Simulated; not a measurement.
The numbers below are computed, except where a source is named.
Pu IV, 91 electrons, occupied as [Rn] 5f5.

Code: a radial shooting solver on a logarithmic mesh with Libxc functionals. Model: scalar-relativistic Kohn-Sham, PBE, spin-unpolarised, spherical densities, finite nucleus; Fermi nuclear charge, rms radius 5.8948 fm.

Energy parts (eV):
part                       energy
total                  -804033.82
kinetic                 952840.20
electron-nucleus      -2039594.05
Hartree                 296046.44
exchange-correlation    -13326.41

Orbitals (lengths in bohr, moments of r in powers of bohr; <r^-3> diverges for s and p1/2; r(max) is where P^2 peaks):
orbital  occ.  eigenvalue (eV)    r(max)       <r^4>  <r^-3>   <1/r>
1s          2        -122202.1  0.007817   1.747e-07       -   127.4
2s          2        -23062.10   0.04673  0.00002367       -   30.06
2p          6        -19033.20   0.04016  0.00002199   52070   24.83
3s          2        -5883.488    0.1324   0.0008333       -   11.06
3p          6        -4770.260    0.1357    0.001009   12740   9.598
3d         10        -3832.614    0.1110   0.0007812    1388   8.882
4s          2        -1537.479    0.2945     0.01665       -   4.836
4p          6        -1173.911    0.3157     0.02333    3387   4.234
4d         10        -817.8309    0.3185     0.02913   337.9   3.824
4f         14        -444.4753    0.2756     0.03239   76.24   3.484
5s          2        -364.5095    0.6086      0.2918       -   2.197
5p          6        -250.7934    0.6769      0.4830   821.7   1.891
5d         10        -133.5776    0.7620      0.9734   67.46   1.575
5f          5         -28.3541    0.9791       8.195   7.165   1.025
6s          2         -75.2396     1.288       6.803       -  0.9425
6p          6         -47.7223     1.537       15.74   135.5  0.7532

The highest occupied level is 5f at -28.354 eV. Summed over all electrons, <r^2> = 51.28 bohr^2, which gives a Langevin (diamagnetic) susceptibility term of -40.6 x 10^-6 cm^3/mol. The electron density at the nucleus is 8.026e+06 e/bohr^3 (large components only). For comparison, the ionisation energy in NIST's Atomic Spectra Database is 35.0 eV (semi-empirical). In exact Kohn-Sham theory the highest level is minus the ionisation energy, but local and semilocal functionals leave it too shallow, through self-interaction and a potential that decays too fast; potentials with the right tail come closer.

Beside tabulated values, note that spin-unpolarised runs miss the spin-polarisation part of the exchange energy of open shells, and scalar-relativistic runs lack spin-orbit coupling.

Run time: the calculation behind this took 0.22 s of wall time on one thread (processor not recorded).
